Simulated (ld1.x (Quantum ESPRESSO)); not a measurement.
# Pseudopotential generation for Dy (Z = 66): TM, LDA (PZ), scalar-relativistic.

Input for ld1.x (Quantum ESPRESSO) 7.5:

```
&input
   title='Dy', zed=66., rel=1, dft='PZ', iswitch=3,
   config='[Xe] 4f9.5 5d0.5 6s2 6p0',
   nld=4, rlderiv=3.30, eminld=-6.0, emaxld=5.0, deld=0.02
 /
 &inputp
   pseudotype=2, tm=.true., lloc=0,
   nlcc=.true., rcore=0.45,
   file_pseudopw='Dy.UPF', file_wfcaegen='ae.wfc', file_wfcncgen='nc.wfc', file_beta='beta', file_chi='chi'
 /
4
5P  2  1   6.00   0.00  2.00  2.00  0.0
5D  3  2   0.50   0.00  3.05  3.05  0.0
4F  4  3   9.50   0.00  0.90  0.90  0.0
5S  1  0   2.00   0.00  1.95  1.95  0.0
 &test
   configts(1)='4f9.5 5s2 5p6 5d0.5 6s2 6p0'
 /
```

Command:

```bash
ld1.x < Dy.in > Dy.out
```

The program printed (shortened: banner, matrices, multipoles, cross overlaps and the repeated all-electron block are left out):

```
[... start of the log left out ...]

      Wfc   5P  rcut= 1.984  Using Troullier-Martins method

      Wfc   5D  rcut= 3.035  Using Troullier-Martins method

      Wfc   4F  rcut= 0.892  Using Troullier-Martins method

     ------------------- End of pseudopotential generation -------------------

     Computing logarithmic derivative in   3.29239

       Warning: n=4, l=3 expected 0 nodes, found 1
       Setting wfc to zero for this iteration
       (This warning will only be printed once per wavefunction)

       Warning: n=1, l=0 expected 0 nodes, found 1
       Setting wfc to zero for this iteration
       (This warning will only be printed once per wavefunction)

       Warning: n=2, l=1 expected 0 nodes, found 1
       Setting wfc to zero for this iteration
       (This warning will only be printed once per wavefunction)

       Warning: n=3, l=2 expected 0 nodes, found 1
       Setting wfc to zero for this iteration
       (This warning will only be printed once per wavefunction)

     [... 2 repeated lines left out ...]
       (This warning will only be printed once per wavefunction)

 %%%%%%%%%%%%%%%%%%%%%%%%%%%%%%%%%%%%%%%%%%%%%%%%%%%%%%%%%%%%%%%%%%%%%%%%%%%%%%
     Error in routine run_pseudo (1):
     Errors in PS-KS equation
 %%%%%%%%%%%%%%%%%%%%%%%%%%%%%%%%%%%%%%%%%%%%%%%%%%%%%%%%%%%%%%%%%%%%%%%%%%%%%%

     stopping ...
```

The run stopped because the pseudo-atom solver did not find the valence states with the expected number of nodes, which is the usual sign of a ghost state.

The run took about 0.65 s on one core of a shared server CPU.
